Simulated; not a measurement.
Consider the redistribution: `[OH][Ga]([F])[SH]` + `COB[SiH3]` → `[F][GaH][SH]` + `OCOB[SiH3]`.

Program: an electronic-structure code. Geometries: PBE0-D4/def2-TZVP. ΔE: electronic, gas phase. CCSD(T)/CBS adds triple-zeta CCSD(T) − MP2 to the extrapolated MP2 energy (def2 sets, frozen cores). Functionals use def2-TZVPP. For Ga outer-core shells are correlated without core-valence functions, which leaves a few kJ/mol of doubt a bond. Scalar relativity is left out up to krypton. One conformer a species, not always the lowest.

`[OH][Ga]([F])[SH]`:

Z-matrix (Å, degrees):
```
Ga
F 1 1.750
S 1 2.169 2 119.6
O 1 1.770 2 116.9 3 -180.0
H 3 1.345 1 91.7 2 -180.0
H 4 0.961 1 112.9 2 -0.0
```

`COB[SiH3]`:

```xyz
11

C    -1.527    0.325   -1.450
O    -0.816    0.307   -0.225
B     0.416   -0.209   -0.113
Si    1.335   -0.182    1.691
H    -1.764    1.360   -1.702
H    -2.459   -0.229   -1.321
H    -0.937   -0.126   -2.253
H     0.942   -0.677   -1.095
H     1.655   -1.575    2.118
H     2.633    0.547    1.590
H     0.523    0.459    2.761
```

`[F][GaH][SH]`:

Cartesian coordinates in Å:
```
F -0.784 -0.826 1.361
Ga -0.362 0.477 0.263
S 1.046 -0.131 -1.289
H -0.997 1.870 0.485
H 1.098 -1.390 -0.819
```

`OCOB[SiH3]`:

```xyz
12

O     0.276   -1.468   -1.022
C     0.934   -1.263    0.177
O     1.432    0.061    0.293
B     0.597    1.123    0.293
Si   -1.429    1.032    0.139
H     0.915   -1.432   -1.740
H     0.207   -1.458    0.968
H     1.804   -1.916    0.294
H     1.152    2.187    0.360
H    -2.036   -0.257    0.573
H    -1.809    1.269   -1.283
H    -2.044    2.122    0.949
```

| species | PBE0-D4 energy (Eh) |
| --- | --- |
| `[OH][Ga]([F])[SH]` | -2498.96282 |
| `COB[SiH3]` | -431.66777 |
| `[F][GaH][SH]` | -2423.74091 |
| `OCOB[SiH3]` | -506.85175 |

(1) Work out ΔE.

Largest T1 diagnostic among the species: 0.014.

Answers

(1) ΔE = (-2423.74091) + (-506.85175) − (-2498.96282) − (-431.66777) = 0.03793 Eh = +99.6 kJ/mol. CCSD(T)/CBS gives +111.2 kJ/mol.

The D4 term adds −4.5 kJ/mol with B3LYP and −2.4 kJ/mol with PBE0; it sums over pairs of atoms, weighted by their polarisabilities, and B3LYP, whose exchange is more repulsive, gets the larger term.

B3LYP here is the variant with VWN-RPA as its local correlation; programs differ in this.

Wall-clock times of runs on species here (5 to 12 atoms): PBE0-D4/def2-TZVPP single point (4 runs), 2.6 to 6 s each on 2 to 4 threads; PBE0-D4/def2-TZVP relaxation (4 runs), 17 to 85 s each on 2 to 4 threads; CCSD(T)/def2-TZVPP single point (4 runs), 7 s to 3.2 min each on 2 to 4 threads, plus one NVIDIA H100 GPU for one of the runs; PBE0-D4/def2-TZVP vibrational analysis (3 runs), 77 s to 2.2 min each on 2 to 4 threads. They ran on various AMD EPYC, Arm Neoverse and Intel Xeon processors (where recorded). Some hosts and some GPUs were shared with other jobs. The program was a development build.
